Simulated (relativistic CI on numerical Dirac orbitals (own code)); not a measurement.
## Radial parameters of U IV

Computed by Dirac-Coulomb-Breit CI, separate exchange-only KLI orbitals for each configuration, model QED (radiative potential, 1s self-energy scaled to tabulated hydrogen-like ionisation energies), valence Slater integrals scaled by 0.85, P86 correlation energy added to each configuration (own radial code, finite nucleus).

Slater integrals F^k, G^k are unscaled and averaged over j, outside the closed core [Rn]; ζ comes from projecting the Hamiltonian with its Breit term on Σ l·s of the shell.

- 5f3: F^2(5f,5f) = 68898, F^4(5f,5f) = 44537, F^6(5f,5f) = 32509, ζ(5f) = 1639.2 cm⁻¹; <r>(5f) = 1.43, <r^2>(5f) = 2.477 (bohr units).
- 5f2.6d: F^2(5f,5f) = 72239, F^4(5f,5f) = 46930, F^6(5f,5f) = 34339, ζ(5f) = 1824.3, F^2(5f,6d) = 35070, F^4(5f,6d) = 19588, G^1(5f,6d) = 21843, G^3(5f,6d) = 16510, G^5(5f,6d) = 12494, ζ(6d) = 1950.5 cm⁻¹; <r>(5f) = 1.373, <r^2>(5f) = 2.268, <r>(6d) = 2.491, <r^2>(6d) = 7.007 (bohr units).
- 5f.6d2: ζ(5f) = 2005.7, F^2(6d,6d) = 44247, F^4(6d,6d) = 29941, F^2(5f,6d) = 35928, F^4(5f,6d) = 19953, G^1(5f,6d) = 21059, G^3(5f,6d) = 16273, G^5(5f,6d) = 12425, ζ(6d) = 2267.9 cm⁻¹; <r>(5f) = 1.322, <r^2>(5f) = 2.084, <r>(6d) = 2.422, <r^2>(6d) = 6.618 (bohr units).

(1) Give the Racah parameters of the d shell in 5f.6d2.

In this model ζ of a weakly bound d, f or g electron outside closed shells comes out too small, for d by up to a factor of two or three and at times with the wrong sign; that of an outer p electron is too small as well.

Correlation outside the listed configurations is missing or only estimated: errors of thousands of cm⁻¹ between configurations and terms are usual at this charge. Rates and lifetimes follow the computed energies and can be off by large factors. The fine structure of a lone outer electron comes out too small, for d and f at times inverted, and misplaced configurations move strength between like terms.

Averages of the first 10 configurations, taken without configuration mixing, which lowers the lowest level and can move excited configurations by several eV; other configurations of the list can lie among them:

| Configuration | Parity | States | Average energy above the lowest level (eV) |
| --- | --- | --- | --- |
| 5f3 | odd | 364 | 3.0 |
| 5f2.6d | even | 910 | 6.0 |
| 5f.6d2 | odd | 630 | 11.6 |
| 5f2.7s | even | 182 | 7.7 |
| 5f2.7p | odd | 546 | 13.5 |
| 5f.6d.7s | odd | 280 | 13.8 |
| 5f2.5g | even | 1638 | 25.4 |
| 5f.7s2 | odd | 14 | 16.8 |
| 5f2.8s | even | 182 | 19.8 |
| 5f.6d.7p | even | 840 | 19.9 |

## Answers

(1) B = F²/49 − 5F⁴/441 = 564 cm⁻¹ and C = 35F⁴/441 = 2376 cm⁻¹; values fitted to spectra at such low charge are typically 15 to 30 % smaller.

Time and hardware: the run behind this took 2.9 s (wall time) on one thread (processor not recorded).
